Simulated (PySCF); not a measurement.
Isomers of C9H7Cl, one GFN2-xTB conformer each. Single-point energies are computed at PBE0/pcSseg-1 (PySCF, gas phase, no added dispersion term), electronic only.

| SMILES | GFN2-xTB relative energy (kJ/mol) |
| --- | --- |
| C#CCc1ccc(Cl)cc1 | 0.0 |
| C#CC1(C#C)C/C1=C\CCl | 336.3 |

Conformers: `[CH:1]#[C:2][CH2:3][c:4]1[cH:5][cH:6][c:7]([Cl:8])[cH:9][cH:10]1` with C2–C3–C4–C5 -89°; `[CH:1]#[C:2][C:3]1([C:4]#[CH:5])[CH2:6]/[C:7]1=[CH:8]\[CH2:9][Cl:10]` with C7–C8–C9–Cl10 111°.

Q: What does PBE0/pcSseg-1 give for the same structures?

A: 
```
              SMILES  PBE0/pcSseg-1 E (Eh)  PBE0/pcSseg-1 (kJ/mol)  GFN2-xTB (kJ/mol)  point group
    C#CCc1ccc(Cl)cc1            -806.66743                     0.0                0.0           Cs
C#CC1(C#C)C/C1=C\CCl            -806.51939                   388.7              336.3           C1
```

Both levels put the same isomer lowest. As drawn, the lower has an aromatic ring, which the higher lacks; the higher has a three-membered ring, a C=C bond outside aromatic rings and a quaternary carbon, which the lower lacks.

Q: Which frontier levels, dipoles and rotational constants go with these structures?

A: 
```json
{"SMILES": "C#CCc1ccc(Cl)cc1", "HOMO (eV, PBE0/pcSseg-1)": "-7.09", "LUMO (eV)": "-0.65", "dipole (D)": "1.65", "A, B, C (MHz)": "3413, 533.1, 516.7"}
{"SMILES": "C#CC1(C#C)C/C1=C\\CCl", "HOMO (eV, PBE0/pcSseg-1)": "-7.42", "LUMO (eV)": "-0.84", "dipole (D)": "1.90", "A, B, C (MHz)": "2046, 549.1, 475.6"}
```

Of two timed runs behind this (PBE0/pcSseg-1 NMR shielding; inputs of 17 atoms), the shorter took 42 s of wall time and the longer 90 s, on one thread of Arm Neoverse N1 (where recorded). Some hosts were shared with other jobs.
